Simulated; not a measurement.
Reaction (redistribution): `NB(F)[SiH2]Cl` + `[CH3][V](=[NH])([F])[Cl]` → `C[SiH2]B(N)F` + `[NH]=[V]([F])([Cl])[Cl]`

Calculated with an electronic-structure code (gas phase, PBE0-D4/def2-TZVP geometries, no zero-point term in ΔE). CCSD(T)/CBS is the MP2 limit (def2-TZVPP, def2-QZVPP) plus CCSD(T) − MP2 in def2-TZVPP, frozen cores. DFT in def2-TZVPP. For V outer-core shells are correlated without core-valence functions, which leaves a few kJ/mol of doubt a bond. Scalar relativity is left out up to krypton. Each species was taken in one conformer, which may not be the lowest.

| species | PBE0 energy (Eh) |
| --- | --- |
| `NB(F)[SiH2]Cl` | -931.33041 |
| `[CH3][V](=[NH])([F])[Cl]` | -1598.94523 |
| `C[SiH2]B(N)F` | -511.09910 |
| `[NH]=[V]([F])([Cl])[Cl]` | -2019.18972 |

Q: Work out ΔE.

A: ΔE = (-511.09910) + (-2019.18972) − (-931.33041) − (-1598.94523) = -0.01318 Eh = -0.36 eV. CCSD(T)/CBS gives -0.26 eV.

Largest T1 diagnostic among the species: 0.031, so the coupled-cluster value is less sure than usual.

In def2-TZVPP, CCSD(T) changes the Hartree–Fock value by −0.24 eV (the triples alone add −0.11 eV) and MP2 changes it by −0.57 eV. From PBE to PBE0 (25 % exact exchange), in def2-TZVPP and without D4, ΔE moves by +0.11 eV.

Wall-clock times of runs on species here (6 to 12 atoms): PBE0-D4/def2-TZVPP single point (4 runs), 1.9 to 4.5 s each; PBE0-D4/def2-TZVP vibrational analysis (3 runs), 53 s to 2.7 min each. They ran on 4 threads of various Arm Neoverse and Intel Xeon processors. The hosts were shared, and the program was a development build.
